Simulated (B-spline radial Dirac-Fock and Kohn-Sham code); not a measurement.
Model: relativistic Hartree-Fock (Dirac-Fock) wave functions, averaged over the configuration. Program: a B-spline atomic structure program.

Q: This computed X-ray form factor belongs to an atom or ion in its tabulated ground configuration. Which?

```
sin θ/λ (Å⁻¹)     f₀
          0.1  4.999
         0.15  4.999
          0.2  4.998
          0.3  4.995
          0.4  4.990
         0.45  4.988
          0.6  4.978
          0.8  4.961
          3.5  4.340
```

A: Md⁹⁶⁺, with 5 electrons in [He] 2s2 2p1. f₀ tends to the number of electrons as s goes to zero, which the first rows give only roughly, and the rate of fall reflects the nuclear charge, 101.
